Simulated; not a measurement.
A set of 12 reactions (group exchange), with CCSD(T)/CBS values in kJ/mol:

```
                                                                             reaction     ΔE
                      `BC([SiH3])[SiH2]Cl` + `[AlH3]` → `[AlH2][SiH2]Cl` + `BC[SiH3]`   21.7
                                                  `BC(Cl)BO` + `BC` → `CBBO` + `BCCl`   62.9
                                `OC(F)[O][GeH3]` + `CCSC` → `C[S][GeH3]` + `CCOC(O)F`   24.9
                                  `N#C[Si](F)(F)F` + `BCl` → `F[Si](F)(F)BCl` + `C#N`   47.2
                                          `BC(Cl)BO` + `CCCCl` → `BC(Cl)CC` + `OBCCl`    3.1
                          `[CH3][SnH2][SeH]` + `C=NC` → `C/N=C/[SeH]` + `[CH3][SnH3]`  116.3
           `[F][Al]([F])[SiH3]` + `OCC(O)(F)F` → `[OH][Al]([F])[SiH3]` + `OCC(F)(F)F`   56.7
              `[SiH3][SiH]1[SiH2]S1` + `CSC(C)F` → `C[SiH]1[SiH2]S1` + `CC(F)S[SiH3]`  -88.2
                                            `OBCCBr` + GeH₄ → `[GeH3][CH2]CBr` + `BO`   21.0
`[Cl][In]([Cl])[Cl]` + `CN([SiH3])[SiH3]` → `[SiH3][N]([SiH3])[In]([Cl])[Cl]` + `CCl`   55.4
                         `NC[SiH2]P` + `C[CH](N)[GaH2]` → `P[SiH2][GaH2]` + `CC(N)CN`  -40.2
   `[CH3][SnH2][C]#N` + `[CH3][GeH2][C]#N` → `[CH3][GeH]([CH3])[C]#N` + `N#[C][SnH3]`   -0.7
```

Isolated molecules relaxed with PBE0-D4/def2-TZVP; ΔE leaves out vibrations. CCSD(T)/CBS adds triple-zeta CCSD(T) − MP2 to the extrapolated MP2 energy (def2 sets, frozen cores). This one scheme is used for every species. Functionals use def2-TZVPP. B3LYP here is the variant with VWN-RPA as its local correlation; programs differ in this. def2 core potentials past Kr. For Br, Ga, Ge, In, Se, Sn outer-core shells are correlated without core-valence functions, which leaves a few kJ/mol of doubt a bond. Scalar relativity is left out up to krypton. Each species was taken in one conformer, which may not be the lowest. Close contacts that the SMILES don't draw, and that count in the energies: Cl···B 2.13 Å in `BC(Cl)CC`; Ga···N 2.54 Å in `C[CH](N)[GaH2]`.

Task: Give the mean, mean absolute and largest difference (level minus CCSD(T)/CBS, kJ/mol) for: PBE-D4, B3LYP-D4, B2PLYP, PBE, r2SCAN, PBE0, B3LYP, MP2/def2-TZVPP, SCS-MP2/def2-TZVPP, CCSD/def2-TZVPP, HF/def2-QZVPP, MP2/def2-QZVPP, SCS-MP2/def2-QZVPP, HF/CBS(def2). (Estimate.)

Result: Computed: 
| level | mean | mean absolute | largest |
| --- | --- | --- | --- |
| PBE-D4 | -3.9 | 8.6 | -19.4 |
| B3LYP-D4 | -1.2 | 5.0 | 14.3 |
| B2PLYP | -1.0 | 4.0 | 12.2 |
| PBE | -4.4 | 9.6 | -21.3 |
| r2SCAN | -1.5 | 5.3 | -14.4 |
| PBE0 | -3.3 | 8.5 | 18.5 |
| B3LYP | -2.1 | 6.9 | 20.0 |
| MP2/def2-TZVPP | 0.3 | 5.1 | -10.7 |
| SCS-MP2/def2-TZVPP | -0.2 | 4.4 | -10.6 |
| CCSD/def2-TZVPP | -1.7 | 4.2 | -9.8 |
| HF/def2-QZVPP | 1.0 | 11.1 | 29.7 |
| MP2/def2-QZVPP | 1.5 | 4.6 | 10.6 |
| SCS-MP2/def2-QZVPP | 0.9 | 3.1 | 8.7 |
| HF/CBS(def2) | 1.1 | 11.1 | 29.6 |

The largest T1 diagnostic in the set is 0.014, for `N#[C][SnH3]` (customary mark 0.02).

CCSD(T)/CBS is a level of theory with its own doubt, and the functionals carry their triple-zeta basis error, so these figures describe this set and don't rank the functionals.

Wall times of runs on species here (3 to 15 atoms): PBE-D4/def2-TZVPP single point (47 runs), 0.35 to 4.9 s each on 2 to 4 threads, plus one NVIDIA H100 GPU for 2 of the runs; PBE0-D4/def2-TZVPP single point (47 runs), 0.3 to 7.5 s each on 2 to 4 threads, plus one NVIDIA H100 GPU for 2 of the runs; CCSD(T)/def2-QZVPP single point (7 runs), 3.6 to 37 s each on 2 threads, plus one NVIDIA H100 GPU for one of the runs; MP2/def2-QZVPP single point (40 runs), 2.7 to 48 s each on 2 to 4 threads, plus one NVIDIA H100 GPU for 4 of the runs; CCSD(T)/def2-TZVPP single point (47 runs), 0.6 s to 9.3 min each on 2 to 4 threads, plus one NVIDIA H100 GPU for 4 of the runs; PBE0-D4/def2-TZVP vibrational analysis (35 runs), 3.1 s to 4.5 min each on 2 to 4 threads, plus one NVIDIA H100 GPU for 2 of the runs. They ran on various AMD EPYC, Arm Neoverse and Intel Xeon processors (where recorded). Some hosts and some GPUs were shared, and the program was a development build.
